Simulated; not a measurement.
The numbers below are computed, except where a source is named.
Species: Bh3+. Configuration: [Rn] 5f14 6d4.

Level of theory: scalar-relativistic Kohn-Sham, LDA (Slater exchange, Perdew-Wang correlation), spin-polarised, spherical densities, finite nucleus; open shells are filled with parallel spins first (spin-orbit coupling, left out, can overturn this in heavy ions); Fermi nuclear charge, rms radius 5.97 fm (estimated from 0.836 A^(1/3) + 0.57 fm) (a radial shooting solver on a logarithmic mesh with Libxc functionals).

Energy parts (Ry):
| part | energy |
|---|---|
| total | -82916.5951 |
| kinetic | 105704.7107 |
| electron-nucleus | -217191.9783 |
| Hartree | 29780.8379 |
| exchange-correlation | -1210.1654 |

Orbitals (lengths in bohr, moments of r in powers of bohr; r(max) is where P^2 peaks):
| orbital | occ. | eigenvalue (Ry) | r(max) | <r^4> | <1/r> |
|---|---|---|---|---|---|
| 1s up | 1 | -12477.98 | 0.005946 | 8.325e-08 | 166.7 |
| 1s down | 1 | -12477.98 | 0.005946 | 8.325e-08 | 166.7 |
| 2s up | 1 | -2485.884 | 0.03750 | 0.00001046 | 39.38 |
| 2s down | 1 | -2485.876 | 0.03750 | 0.00001046 | 39.38 |
| 2p up | 3 | -1928.212 | 0.03390 | 0.00001161 | 29.46 |
| 2p down | 3 | -1928.205 | 0.03390 | 0.00001161 | 29.46 |
| 3s up | 1 | -658.7160 | 0.1077 | 0.0003698 | 14.20 |
| 3s down | 1 | -658.7125 | 0.1077 | 0.0003698 | 14.20 |
| 3p up | 3 | -508.8127 | 0.1147 | 0.0005124 | 11.50 |
| 3p down | 3 | -508.8092 | 0.1147 | 0.0005124 | 11.50 |
| 3d up | 5 | -408.4654 | 0.09467 | 0.0004076 | 10.43 |
| 3d down | 5 | -408.4598 | 0.09467 | 0.0004076 | 10.43 |
| 4s up | 1 | -184.2383 | 0.2387 | 0.006990 | 6.227 |
| 4s down | 1 | -184.2316 | 0.2387 | 0.006989 | 6.227 |
| 4p up | 3 | -135.6154 | 0.2633 | 0.01079 | 5.188 |
| 4p down | 3 | -135.6089 | 0.2633 | 0.01079 | 5.188 |
| 4d up | 5 | -97.40886 | 0.2659 | 0.01314 | 4.660 |
| 4d down | 5 | -97.40139 | 0.2659 | 0.01314 | 4.660 |
| 4f up | 7 | -60.54762 | 0.2249 | 0.01241 | 4.312 |
| 4f down | 7 | -60.54063 | 0.2249 | 0.01240 | 4.313 |
| 5s up | 1 | -46.81593 | 0.4787 | 0.1054 | 2.932 |
| 5s down | 1 | -46.80141 | 0.4787 | 0.1054 | 2.932 |
| 5p up | 3 | -30.81458 | 0.5429 | 0.1872 | 2.437 |
| 5p down | 3 | -30.80091 | 0.5429 | 0.1871 | 2.437 |
| 5d up | 5 | -17.23093 | 0.6002 | 0.3385 | 2.065 |
| 5d down | 5 | -17.21538 | 0.6002 | 0.3371 | 2.066 |
| 5f up | 7 | -4.80391 | 0.6865 | 1.202 | 1.574 |
| 5f down | 7 | -4.76537 | 0.6859 | 1.151 | 1.582 |
| 6s up | 1 | -9.33938 | 0.9753 | 2.166 | 1.280 |
| 6s down | 1 | -9.26428 | 0.9730 | 2.117 | 1.288 |
| 6p up | 3 | -5.38897 | 1.189 | 5.629 | 0.9837 |
| 6p down | 3 | -5.25444 | 1.182 | 5.455 | 0.9938 |
| 6d up | 4 | -2.36632 | 1.605 | 26.00 | 0.6675 |
| 6d down | 0 | -2.18126 | 1.590 | 27.47 | 0.6685 |

The highest occupied level is 6d up at -32.195 eV. Spin moment in Bohr magnetons: 4. The electron density at the nucleus is 2.554e+07 e/bohr^3 (large components only). For comparison, the ionisation energy in NIST's Atomic Spectra Database is 37.3 eV (semi-empirical). In exact Kohn-Sham theory the highest level is minus the ionisation energy, but local and semilocal functionals leave it too shallow, through self-interaction and a potential that decays too fast; potentials with the right tail come closer.

The run behind this needed 0.44 s of wall time on one thread (processor not recorded).
